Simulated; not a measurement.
Program: an electronic-structure code. Geometries: PBE0-D4/def2-TZVP. ΔE: electronic, gas phase. CCSD(T)/CBS is the MP2 limit (def2-TZVPP, def2-QZVPP) plus CCSD(T) − MP2 in def2-TZVPP, frozen cores. This one scheme is used for every species. DFT in def2-TZVPP. Elements past krypton have def2 core potentials. For Br, Sn outer-core shells are correlated without core-valence functions, which leaves a few kJ/mol of doubt a bond. Scalar relativity is left out up to krypton. One conformer a species, not always the lowest.

Reaction (ligand exchange at the Sn–C bond): `B[CH2][SnH]([Cl])[Cl]` + HBr → `[Cl][SnH]([Cl])[Br]` + `BC`

```
             level  ΔE (eV)
               PBE    -0.86
            revPBE    -0.90
CCSD(T)/def2-TZVPP    -0.73
     MP2/CBS(def2)    -0.81
```

(1) What does CCSD(T)/CBS give? (An estimate is asked.)

Largest T1 diagnostic among the species: 0.011.

Results:

(1) Computed: -0.81 eV. The listed levels differ from it by -0.05, -0.09, 0.08, 0.00 eV.

Leaving LDA and LC-ωPBE aside and taking each functional with its dispersion term where it has one, the values, not all of them listed here, spread over 0.13 eV, from BHLYP-D4 to revPBE-D4. LDA lies +0.11 eV from PBE without D4. From BLYP to BHLYP (50 % exact exchange), in def2-TZVPP and without D4, ΔE moves by −0.05 eV. In def2-TZVPP, CCSD(T) changes the Hartree–Fock value by +0.36 eV (the triples alone add +0.04 eV) and MP2 changes it by +0.36 eV.

CCSD(T)/CBS has its own doubt, a few kJ/mol and more with outer-core shells, so smaller differences from it don't rank the levels.

Wall-clock times of runs on species here (2 to 10 atoms): revPBE-D4/def2-TZVPP single point (4 runs), 0.59 to 2.8 s each on 2 to 4 threads; PBE0-D4/def2-TZVP vibrational analysis (4 runs), 3.5 s to 4.1 min each on 2 to 4 threads, plus one NVIDIA H100 GPU for one of the runs. The processor was AMD EPYC 7R13 (where recorded). Some hosts and some GPUs were shared with other jobs. The program was a development build.
